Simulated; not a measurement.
The numbers below are computed, except where a source is named.
The actinium ion Ac2+, 87 electrons, occupied as [Rn] 7s1.

Level of theory: scalar-relativistic Kohn-Sham, PBE, spin-unpolarised, spherical densities, finite nucleus; Fermi nuclear charge, rms radius 5.6697 fm (a radial shooting solver on a logarithmic mesh with Libxc functionals).

Energy parts (eV):
part                       energy
total                  -699083.56
kinetic                 810625.69
electron-nucleus      -1758552.37
Hartree                 260931.41
exchange-correlation    -12088.28

Orbitals (lengths in bohr, moments of r in powers of bohr):
orbital,occ.,eigenvalue (eV),<r^4>,<r>
1s,2,-107003.8,2.334e-07,0.01433
2s,2,-19767.89,0.00003248,0.06021
2p,6,-16612.95,0.00002864,0.05562
3s,2,-4940.515,0.001149,0.1553
3p,6,-4056.418,0.001339,0.1588
3d,10,-3247.466,0.001031,0.1442
4s,2,-1238.230,0.02373,0.3378
4p,6,-948.8915,0.03252,0.3625
4d,10,-643.5424,0.04156,0.3773
4f,14,-315.0422,0.05183,0.3787
5s,2,-276.6521,0.4574,0.7143
5p,6,-189.3372,0.7577,0.8045
5d,10,-94.3037,1.682,0.9603
6s,2,-54.5227,11.46,1.593
6p,6,-33.8343,26.22,1.941
7s,1,-14.6574,327.3,3.702

The highest occupied level is 7s at -14.657 eV. The electron density at the nucleus is 5.31e+06 e/bohr^3 (large components only).

The calculation behind this needed 0.14 s on one thread (processor not recorded).
